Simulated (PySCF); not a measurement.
## How a change of structure moves an absorption spectrum

Theory: PySCF 2.14.0, density-fitted response routines, TDDFT PBE0/def2-SVPD, vertical, gas phase, core orbitals frozen in the response. Geometries: PBE0-D3(BJ)/def2-SVP; one conformer of each isolated species. Triplets are in the Tamm–Dancoff approximation. Atoms past krypton carry core potentials; spin–orbit coupling is left out.

Parent: Ga(NH3)H3, `[H][Ga]([H])([H])<-[NH3]`, with lowest singlet excitation energy 5.94 eV, HOMO energy -7.46 eV, LUMO energy -0.42 eV, lowest triplet energy 5.70 eV. Its spectrum: 209 nm (f 0.034 summed over 2 states); 171 nm (f 0.140 summed over 2 states); 160 nm (f 0.000); 158 nm (f 0.045 summed over 2 states); 157 nm (f 0.151).

How do these changes move the values? donor: NH3 to THF (`[H][Ga]([H])([H])<-[O]1CCCC1`); donor: NH3 to CNMe (`[H][Ga]([H])([H])<-[C-]#[N+]C`); donor: NH3 to OEt2 (`[H][Ga]([H])([H])<-[O](CC)CC`); donor: NH3 to H2O (`[H][Ga]([H])([H])<-[OH2]`); donor: NH3 to NH2tBu (`[H][Ga]([H])([H])<-[NH2]C(C)(C)C`); donor: NH3 to AsH3 (`[H][Ga]([H])([H])<-[AsH3]`); donor: NH3 to TeMe2 (`[H][Ga]([H])([H])<-[Te](C)C`); donor: NH3 to H2S (`[H][Ga]([H])([H])<-[SH2]`); donor: NH3 to PH3 (`[H][Ga]([H])([H])<-[PH3]`).

| change | SMILES | Δ S1 (eV) | Δ HOMO (eV) | Δ LUMO (eV) | Δ T1 (eV) |
| --- | --- | --- | --- | --- | --- |
| donor: NH3 to THF | [H][Ga]([H])([H])<-[O]1CCCC1 | +0.33 | +0.02 | +0.51 | +0.15 |
| donor: NH3 to CNMe | [H][Ga]([H])([H])<-[C-]#[N+]C | -0.61 | +0.11 | -0.38 | -0.67 |
| donor: NH3 to OEt2 | [H][Ga]([H])([H])<-[O](CC)CC | +0.45 | +0.08 | +0.69 | +0.24 |
| donor: NH3 to H2O | [H][Ga]([H])([H])<-[OH2] | -0.31 | -0.23 | -0.44 | -0.35 |
| donor: NH3 to NH2tBu | [H][Ga]([H])([H])<-[NH2]C(C)(C)C | +0.27 | +0.12 | +0.28 | +0.28 |
| donor: NH3 to AsH3 | [H][Ga]([H])([H])<-[AsH3] | +0.31 | -0.44 | -0.09 | +0.19 |
| donor: NH3 to TeMe2 | [H][Ga]([H])([H])<-[Te](C)C | -1.35 | +0.40 | -0.68 | -1.58 |
| donor: NH3 to H2S | [H][Ga]([H])([H])<-[SH2] | +0.12 | -0.42 | -0.26 | +0.01 |
| donor: NH3 to PH3 | [H][Ga]([H])([H])<-[PH3] | +0.50 | -0.37 | +0.17 | +0.37 |

S1 falls most with donor: NH3 to TeMe2 (-1.35 eV), and it rises most with donor: NH3 to PH3 (+0.50 eV). S1 is simply the lowest singlet of each species and needn't be the same kind of state throughout. Over these 9 changes the shifts of S1 and of the HOMO–LUMO gap correlate with r = 0.99.

Lowest levels of each derivative:
- `[H][Ga]([H])([H])<-[O]1CCCC1`: 6.27 eV (f 0.005); 6.45 eV (f 0.006); 6.92 eV (f 0.072)
- `[H][Ga]([H])([H])<-[C-]#[N+]C`: 5.33 eV (f 0.000); 5.43 eV (f 0.026 summed over 2 states); 5.88 eV (f 0.314)
- `[H][Ga]([H])([H])<-[O](CC)CC`: 6.39 eV (f 0.001); 6.60 eV (f 0.004); 6.86 eV (f 0.074)
- `[H][Ga]([H])([H])<-[OH2]`: 5.63 eV (f 0.004); 5.79 eV (f 0.008); 7.09 eV (f 0.042)
- `[H][Ga]([H])([H])<-[NH2]C(C)(C)C`: 6.20 eV (f 0.017); 6.24 eV (f 0.016); 7.06 eV (f 0.100 summed over 2 states)
- `[H][Ga]([H])([H])<-[AsH3]`: 6.24 eV (f 0.001 summed over 2 states); 6.69 eV (f 0.000); 6.71 eV (f 0.001 summed over 2 states)
- `[H][Ga]([H])([H])<-[Te](C)C`: 4.59 eV (f 0.002); 5.53 eV (f 0.006); 5.60 eV (f 0.001)
- `[H][Ga]([H])([H])<-[SH2]`: 6.05 eV (f 0.002); 6.15 eV (f 0.003); 6.38 eV (f 0.000)
- `[H][Ga]([H])([H])<-[PH3]`: 6.44 eV (f 0.001 summed over 2 states); 6.67 eV (f 0.000); 6.69 eV (f 0.001 summed over 2 states)

Timing: 10 timed runs behind this (TDDFT PBE0/def2-SVPD; inputs of 7 to 20 atoms) took 4.8 s to 7.2 min of wall time each (median 28 s), on one thread of Intel Xeon at 2.5 GHz (where recorded). Some hosts were shared with other jobs, which can slow a run.
